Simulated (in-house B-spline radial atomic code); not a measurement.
The dubnium ion Db⁵⁺: [Ne] 3s2 (3p1/2)1 (3p3/2)4 3d10 4s2 4p6 4d10 4f14 5s2 5p6 5d10 5f14 6s2 6p6 6d1 (with a hole in an inner shell)

Computed with an all-electron radial atomic-structure program (B-spline basis): Dirac-Hartree-Fock, average of the jj configuration, Fermi nucleus of rms radius 5.95995 fm.

Effective charges: Z_r = [3n² - l(l+1)]/(2<r>) from the radius, Z_e = n√(-2ε) from the energy, and Slater's rules. Values are occupation-weighted means over j. An effective charge above Z reflects the relativistic contraction of the inner shells.

```
shell  electrons   ε (eV)  <r> (bohr)     Z_r     Z_e  Slater
   1s          2  -162320     0.01106  135.65  109.23  104.70
   2s          2   -32364     0.04542  132.09   97.54  100.85
   2p          6   -26303     0.04404  113.53   87.94  100.85
   3s          2  -8691.2      0.1191  113.34   75.82   94.10
   3p          5  -6777.9      0.1281   97.60   66.96   94.10
   3d         10  -5502.5      0.1168   89.87   60.33   84.85
   4s          2  -2497.5      0.2554   93.98   54.19   78.10
   4p          6  -1931.4      0.2775   82.89   47.66   78.10
   4d         10  -1363.4      0.2891   72.64   40.04   66.85
   4f         14  -861.77      0.2759   65.23   31.83   55.45
   5s          2  -665.93      0.5151   72.81   34.98   48.35
   5p          6  -476.22      0.5799   62.94   29.58   48.35
   5d         10  -274.28      0.6678   51.66   22.45   34.85
   6s          2  -156.98         1.1   49.10   20.38   16.35
   6p          6  -104.28       1.325   39.99   16.61   16.35
   5f         14  -96.581      0.8466   37.21   13.32   23.45
   6d          1  -57.354       1.821   28.01   12.32    6.00
```

The least bound orbital is 6d5/2 at -56.63 eV, and it is also the most diffuse (<r> = 1.85 bohr). The part-filled 3p shell lies below the filled 5f shell in orbital energy.

For the 1s electron the small component carries 17.5 % of the norm, the zero-frequency Breit interaction raises the level by 812.6 eV, self-energy by 616.5 eV, and vacuum polarisation lowers it by 191.1 eV.

Cost: the calculation behind this took 1.5 s on one thread (processor not recorded).
